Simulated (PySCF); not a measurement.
# How methods differ on the ionisation energy of Db⁶⁵⁺

Db⁶⁵⁺ [Kr] 4d4 (5D) → Db⁶⁶⁺ [Kr] 4d3 (4F), as a difference of total energies. Calculation: PySCF 2.14, in an uncontracted even-tempered set (17 s from 11 bohr⁻², ratio 2.5; 14 p from 14 bohr⁻², ratio 2.5; 8 d from 14 bohr⁻², ratio 2.5; 4 f from 61 bohr⁻², ratio 2.7; 3 g from 91 bohr⁻², ratio 2.7); scalar relativity by spin-free X2C-1e. Correlated levels: outer shells: [Ar] 3d10 frozen; virtual orbitals above 40 to 60 times the deepest correlated orbital energy dropped. The calculations carry no spin-orbit coupling.

| method | ionisation energy (eV) |
| --- | --- |
| UHF | 4560.1 |
| LDA | 4561.1 |
| PBE | 4561.0 |
| PBE0 | 4561.3 |
| r2SCAN | 4561.0 |
| TPSSh | 4560.5 |
| r2SCANh | 4561.1 |
| MP2 (outer shells) | 4560.1 |
| SCS-MP2 (outer shells) | 4559.8 |

Spin-orbit coupling is strong in these open shells (close to jj coupling). The scalar numbers leave it out and a first-order estimate fails, so it can dominate the gap to the real levels.

Breit and QED terms and the two-electron picture change are absent.

For comparison: 4620 ± 30 eV (theoretical estimate listed by NIST; NIST Atomic Spectra Database, ionization energies).
